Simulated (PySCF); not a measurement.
Simulated characterisation data

[PySCF 2.14: structure optimised with GFN2-xTB; J: B3LYP/pcJ-1 (spin–dipole term left out of most H,H and C,H couplings); shielding tensors at PBE0/pcSseg-1 (GIAO); non-relativistic; fast rotation and ring inversion assumed for equivalent nuclei; one computed conformer; gas phase]

Referencing at the same level of theory: 1H (σref 31.72), 13C (σref 186.93) vs TMS. Multiplet labels drop J under 1 Hz and among equivalent protons, and merge close values. Unscaled 3J(H,H) run several per cent high. Splittings of carbon signals by F and P are missing where no couplings were computed. Where no couplings were computed, multiplicities follow the n + 1 count of equivalent neighbours, and m marks all less simple cases (inequivalent or close neighbours, rings, F or P nearby). Shifts are as computed. Against solution values, carbons near 30 ppm lie about +3 ppm off and those near 130 ppm about +5 ppm. Of 1211 compounds with measured shifts, 218 miss one by over three times the rms of a fit or turn the order of signals round; such compounds aren't used in these exercises. OH and NH positions are gas-phase values without hydrogen bonding to other molecules.

**1.** `N1C(C)=NC=C1`, C4H6N2. 1H NMR (400 MHz, computed): δ 8.01 (br s, 1H), 7.09 (d, J = 1.8 Hz, 1H), 6.89 (d, J = 1.8 Hz, 1H), 2.49 (s, 3H). 13C{1H} NMR (computed): δ 144.8 (C), 133.9 (CH), 118.9 (CH), 16.2 (CH3).

**2.** SMILES C=CC/C(F)=C(/F)C#N, C6H5F2N. 1H NMR (400 MHz, computed): δ 6.34 (m, 1H), 5.88 (m, 1H), 5.66 (m, 1H), 3.28 (m, 2H). 13C{1H} NMR (computed): δ 174.6 (C), 139.6 (CH), 131.2 (C), 128.4 (CH2), 117.3 (C), 40.2 (CH2).

**3.** SMILES C=C/N=C\N=C, C4H6N2. 1H NMR (400 MHz, computed): δ 8.26 (s, 1H), 7.74 (m, 1H), 7.63 (m, 1H), 6.87 (m, 1H), 5.97 (m, 1H), 5.23 (m, 1H). 13C{1H} NMR (computed): δ 158.0 (CH2), 152.1 (CH), 142.9 (CH), 122.7 (CH2).

**4.** SMILES C=N[SiH2]n1cccc1, C5H8N2Si. 1H NMR (400 MHz, computed): δ 8.80 (m, 1H), 8.67 (m, 1H), 7.00 (m, 2H), 6.62 (m, 2H), 5.68 (s, 2H). 13C{1H} NMR (computed): δ 172.2, 127.1, 117.5.

Wall time of the runs: B3LYP/pcJ-1 indirect spin-spin coupling (12 atoms), 26 s; PBE0/pcSseg-1 NMR shielding (4 runs, 12 to 16 atoms), 11 to 49 s each. They ran on one thread of Arm Neoverse V1 (where recorded). This isn't a like-for-like benchmark. Some hosts were shared, so the times are rough.
